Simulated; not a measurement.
Ionisation ladder of indium, from In I to In XXII. Each ion is in the ground configuration listed by NIST, and IE = E(next ion) - E(this ion). All-electron calculation, non-relativistic Kohn-Sham, LDA (Slater exchange, Perdew-Wang correlation), spin-unpolarised, spherical densities, point nucleus; relativity is left out, which matters for an element this heavy. Program: a radial shooting solver on a logarithmic mesh with Libxc functionals.

species       configuration  E (hartree)  IE, Delta-SCF (eV)  -e(HOMO) (eV)  HOMO  <r> HOMO (bohr)  IE, NIST (eV)       kind  error (eV)
In I      [Kr] 4d10 5s2 5p1  -5737.28890               5.650          2.771    5p             3.69          5.786       exp.      -0.136
In II         [Kr] 4d10 5s2  -5737.08127              18.786         14.593    5s             2.56         18.870       exp.      -0.084
In III        [Kr] 4d10 5s1  -5736.39089              27.516         23.082    5s             2.41         28.044       exp.      -0.528
In IV             [Kr] 4d10  -5735.37969              57.273         48.710    4d             1.14          55.45       exp.      +1.823
In V               [Kr] 4d9  -5733.27495              75.182         66.038    4d             1.10             69  semi-emp.      +5.882
In VI              [Kr] 4d8  -5730.51205              94.171         84.506    4d             1.07             90     theory      +4.171
In VII             [Kr] 4d7  -5727.05133              114.14         104.00    4d             1.04            109     theory        +5.1
In VIII            [Kr] 4d6  -5722.85679              135.01         124.43    4d             1.01            130     theory        +4.9
In IX              [Kr] 4d5  -5717.89517              156.73         145.74    4d            0.983            156     theory        +0.7
In X               [Kr] 4d4  -5712.13529              179.26         167.87    4d            0.960            178     theory        +1.3
In XI              [Kr] 4d3  -5705.54764              202.55         190.78    4d            0.938            201     theory        +1.5
In XII             [Kr] 4d2  -5698.10411              226.57         214.44    4d            0.918            226     theory        +0.6
In XIII            [Kr] 4d1  -5689.77774              251.30         238.82    4d            0.899            249     theory        +2.3
In XIV                 [Kr]  -5680.54263              342.52         329.03    4p            0.831            341     theory        +1.5
In XV     [Ar] 3d10 4s2 4p5  -5667.95528              369.81         356.09    4p            0.820            368     theory        +1.8
In XVI    [Ar] 3d10 4s2 4p4  -5654.36494              397.55         383.61    4p            0.809            396     theory        +1.5
In XVII   [Ar] 3d10 4s2 4p3  -5639.75537              425.68         411.55    4p            0.799            425     theory        +0.7
In XVIII  [Ar] 3d10 4s2 4p2  -5624.11175              454.17         439.88    4p            0.789            462     theory        -7.8
In XIX    [Ar] 3d10 4s2 4p1  -5607.42125              482.92         468.51    4p            0.780          497.1  semi-emp.       -14.2
In XX         [Ar] 3d10 4s2  -5589.67432              551.42         536.78    4s            0.758            560     theory        -8.6
In XXI        [Ar] 3d10 4s1  -5569.41003              580.17         566.00    4s            0.750          593.4  semi-emp.       -13.2
In XXII           [Ar] 3d10  -5548.08927              1050.6         1016.2    3d            0.315           1043     theory        +7.6

Reference values: NIST Atomic Spectra Database (exp. = measured, semi-emp. = semi-empirical, theory = theoretical value adopted there). Errors are taken from the NIST values before rounding. The ionisation energy per charge of the ion left behind rises most, in proportion, at In XXII ([Ar] 3d10), from 27.627 to 47.756 eV. Against the entries that are not theoretical the mean signed error is +0.3 % and the largest +8.5 %. Relativity is left out here, which matters for elements this heavy. Spin polarisation and multiplet splitting are left out, so open shells lie too high by an amount that depends on their filling.

Beside tabulated values, note that spin-unpolarised runs miss the spin-polarisation part of the exchange energy of open shells.

Timing: 23 timed runs behind this needed 0.05 to 0.1 s of wall time each (median 0.07 s), on one thread (processor not recorded).
